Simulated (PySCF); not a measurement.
**Sm(CN)2 at several levels of theory**

Computed with PySCF 2.14.0 (density fitting, no spin-orbit coupling) at the geometry relaxed with PBE0:

```xyz
5
Sm(CN)2 (singlet in the valence; each metal's 4f electrons, 6 of them, lie in its core potential, out of spins and levels)
Sm    0.0000    0.0000   -0.2287
C     2.3157    0.0000    0.8079
N     3.4495    0.0000    1.0888
C    -2.3157    0.0000    0.8079
N    -3.4495    0.0000    1.0888
```

```csv
level,basis,state,HOMO (eV),gap (eV),charge on Sm1 (e),population of f-type functions on Sm1 (polarisation alone where 4f lies in the core),dipole about the centre of mass (D),largest force component (eV/Å)
PBE0,"Sm lcecp-0-SVP with ECP52, C def2-SVP, N def2-SVP",singlet,–,–,1.03,0.02,7.61,0.02
M06-L,the same,singlet,–,–,1.09,0.01,7.70,0.64
PBE0,"Sm lcecp-0-TZVP with ECP52, C def2-TZVP, N def2-TZVP",singlet,–,–,1.39,0.02,7.73,0.88
```

In the lcecp rows the 4f levels are missing from HOMO and gap, and the state counts the valence alone.

Charges are Mulliken's, which hang on the basis. The relaxation used the grid (50, 194), these runs (75, 302) or, all-electron (x2c bases, spin-free X2C Hamiltonian), (99, 590).

Task: What does revPBE with Sm lcecp-0-SVP with ECP52, C def2-SVP, N def2-SVP give here?

Result: state singlet, charge on Sm1 (e) 0.91, population of f-type functions on Sm1 (polarisation alone where 4f lies in the core) 0.01, dipole about the centre of mass (D) 7.28, largest force component (eV/Å) 1.77. Time: 3.3 s on 2 threads of Arm Neoverse V1 (shared host), from an already converged density.

An lcecp potential fixes the number of 4f electrons, so in runs with it no electron can move into or out of that shell.
